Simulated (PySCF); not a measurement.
Symmetry of computed structures. Level of theory: PBE0-D3(BJ)/def2-SVP geometry optimisation, gas phase in PySCF. The symmetry is that of the one conformer found, every atom within 0.08 Å of its image; none is proved a minimum here.

Problem. Si(OMe)H3, `[H][Si]([H])([H])OC`: symmetry, top, dipole?

Solution. Cs; near-prolate asymmetric top; symmetry number 1; 2 operations, which sort the 9 atoms into 7 sets; dipole 1.11 D, in the ab plane, which is the mirror; A, B, C = 34029, 5524, 5200 MHz.

Problem. selenium monofluoride, `F[Se]` [radical]: symmetry, top, dipole?

Solution. C∞v; linear; symmetry number 1; dipole 1.62 D, along the axis.

Problem. What symmetry has `[CH:1]1=[CH:2][CH2:3][N:4]([CH:5]2[CH2:6][CH2:7][CH2:8]2)[CH2:9]1` with C3–N4–C5–C6 167°, C1–C2–C3–N4 -13°, C2–C3–N4–C5 155°, N4–C5–C6–C7 -140°, C5–C6–C7–C8 20°?

Solution. Cs; near-prolate asymmetric top; symmetry number 1; 2 operations, which sort the 22 atoms into 14 sets; dipole 0.52 D, in the ac plane, which is the mirror; A, B, C = 4461, 1035, 877.8 MHz; heavy atoms equivalent by symmetry: C1/C2, C3/C9, C6/C8.

Problem. `FB(F)c1ccccn1`: symmetry, top, dipole?

Solution. Cs; asymmetric top; symmetry number 1; 2 operations, which sort the 13 atoms into 13 sets; dipole 3.60 D, in the ab plane, which is the mirror; A, B, C = 3771, 1132, 870.5 MHz.

Run times: 4 timed runs behind this (PBE0-D3(BJ)/def2-SVP geometry optimisation; inputs of 2 to 22 atoms) took 4.2 s to 4.9 min of wall time each, on one thread of Arm Neoverse V1 (where recorded). Some hosts were shared, so the times are rough.
